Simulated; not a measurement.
Q: These are the eigenvalues of the occupied orbitals of an atom or ion with whole-number occupations (eV). All-electron calculation, scalar-relativistic Kohn-Sham, r2SCAN, spin-polarised, spherical densities, finite nucleus; meta-GGA in the generalised Kohn-Sham scheme; Fermi nuclear charge, rms radius of each element as measured or else 0.836 A^(1/3) + 0.57 fm. Program: a radial shooting solver on a logarithmic mesh with Libxc functionals.

orbital  eigenvalue
1s up     -139174.2
1s down   -139174.2
2s up     -26853.33
2s down   -26853.32
2p up     -21690.28
2p down   -21690.26
3s up     -6981.547
3s down   -6980.466
3p up     -5568.251
3p down   -5567.099
3d up     -4474.344
3d down   -4473.459
4s up     -1889.488
4s down   -1888.987
4p up     -1427.842
4p down   -1427.536
4d up     -1009.060
4d down   -1008.661
4f up     -583.7555
4f down   -582.8676
5s up     -463.8341
5s down   -460.9202
5p up     -317.4559
5p down   -313.4597
5d up     -174.4191
5d down   -169.7141
6s up      -95.6799
6s down    -92.3112
6p up      -58.8732
6p down    -56.6644
5f up      -42.5527
5f down    -38.0871
7s up      -26.8808

Which element is it, and in what charge state? The configuration may be excited. Open shells, if any, are filled with parallel spins first.

A: Z = 99, einsteinium, charge +3: Es3+ in [Rn] 5f9 7s1. The list shows which subshells hold electrons but not how many an open one holds; the 1s level, -5114.6 hartree, gives Z - s = 101.1 by -(Z - s)^2/2, which with screening and relativity narrows Z to a few neighbours, and the depths of the outer levels then fix element, charge and occupations together.

The run behind this took 0.3 s on one thread (processor not recorded).
